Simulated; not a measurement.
Reaction (redistribution): `BOC(=C)[SiH3]` + `C[SiH2]N[SiH2]F` → `B[SiH2]N[SiH2]F` + `C=C([SiH3])OC`

Program: an electronic-structure code. Geometries: PBE0-D4/def2-TZVP. ΔE: electronic, gas phase. CCSD(T)/CBS adds triple-zeta CCSD(T) − MP2 to the extrapolated MP2 energy (def2 sets, frozen cores). Functionals use def2-TZVPP. B3LYP here is the variant with VWN-RPA as its local correlation; programs differ in this. One conformer a species, not always the lowest.

`BOC(=C)[SiH3]`:

Cartesian coordinates in Å:
```
B -1.480 -0.167 -1.454
O -1.060 -0.861 -0.379
C -0.002 -0.468 0.417
C 0.303 -1.247 1.449
Si 0.971 1.106 0.059
H -2.406 -0.617 -2.057
H -0.932 0.854 -1.770
H -0.258 -2.153 1.653
H 1.122 -0.989 2.107
H 0.109 2.313 0.130
H 1.624 1.057 -1.274
H 2.008 1.174 1.118
```

`C[SiH2]N[SiH2]F`:

```xyz
13

C     1.920    0.943    0.053
Si    0.355    0.433    0.928
N    -0.984    0.213   -0.157
Si   -1.683   -1.249   -0.684
F    -0.915   -1.880   -1.943
H     2.215    0.191   -0.682
H     1.788    1.895   -0.468
H     2.738    1.065    0.769
H     0.005    1.468    1.939
H     0.539   -0.877    1.606
H    -1.317    1.046   -0.623
H    -3.070   -0.997   -1.138
H    -1.590   -2.251    0.400
```

`B[SiH2]N[SiH2]F`:

Z-matrix (Å, degrees):
```
Si
N 1 1.759
B 1 2.024 2 102.2
H 1 1.493 2 110.6 3 121.0
H 1 1.492 2 108.4 3 -123.2
Si 2 1.692 1 119.1 3 -0.0
H 2 1.008 1 120.0 3 170.1
H 3 1.193 1 121.5 2 -115.9
H 3 1.197 1 118.6 2 80.7
F 6 1.638 2 103.2 1 20.6
H 6 1.481 2 113.4 1 137.3
H 6 1.480 2 116.6 1 -92.2
```

`C=C([SiH3])OC`:

Z-matrix (Å, degrees):
```
Si
C 1 1.877
H 1 1.486 2 110.2
H 1 1.486 2 110.2 3 -119.7
H 1 1.485 2 108.2 3 120.2
O 2 1.356 1 111.9 3 60.0
C 2 1.336 1 122.5 3 -120.0
C 6 1.409 2 117.2 1 180.0
H 7 1.081 2 119.1 1 -0.0
H 7 1.083 2 123.8 1 180.0
H 8 1.095 6 111.0 2 -60.7
H 8 1.089 6 106.5 2 -179.9
H 8 1.095 6 111.1 2 60.8
```

Is it downhill or uphill in electronic energy at CCSD(T)/CBS, and by how much? (Best estimate.)

Computed: Uphill: ΔE = +253.5 kJ/mol.

What do these levels give: PBE0-D4, B3LYP-D4, B2PLYP, PBE, r2SCAN, PBE0, B3LYP, CCSD(T)/def2-TZVPP, SCS-MP2/def2-QZVPP, HF/CBS(def2), MP2/CBS(def2), CCSD/CBS(def2)? (Estimate.)

The program gave: PBE0-D4 242.9, B3LYP-D4 250.5, B2PLYP 255.6, PBE 239.8, r2SCAN 246.0, PBE0 244.5, B3LYP 254.0, CCSD(T)/def2-TZVPP 250.8, SCS-MP2/def2-QZVPP 259.0, HF/CBS(def2) 265.3, MP2/CBS(def2) 261.7, CCSD/CBS(def2) 255.5 kJ/mol.

Largest T1 diagnostic among the species: 0.014.

The D4 term adds −3.5 kJ/mol with B3LYP and −1.6 kJ/mol with PBE0; it sums over pairs of atoms, weighted by their polarisabilities, and B3LYP, whose exchange is more repulsive, gets the larger term. In def2-TZVPP, CCSD(T) changes the Hartree–Fock value by −13.2 kJ/mol (the triples alone add −2.1 kJ/mol) and MP2 changes it by −4.9 kJ/mol. From PBE to PBE0 (25 % exact exchange), in def2-TZVPP and without D4, ΔE moves by +4.7 kJ/mol.

Wall-clock times of runs on species here (12 to 13 atoms): PBE0-D4/def2-TZVPP single point (4 runs), 2.7 to 3.9 s each; B3LYP-D4/def2-TZVPP single point (4 runs), 4.2 to 6.5 s each; MP2/def2-QZVPP single point (4 runs), 21 to 31 s each; PBE0-D4/def2-TZVP relaxation (4 runs), 22 to 66 s each; PBE0-D4/def2-TZVP vibrational analysis, 2.9 min; CCSD(T)/def2-TZVPP single point (4 runs), 2 to 4.8 min each. They ran on 4 threads of various AMD EPYC and Arm Neoverse processors (where recorded). Some hosts were shared, and the program was a development build.
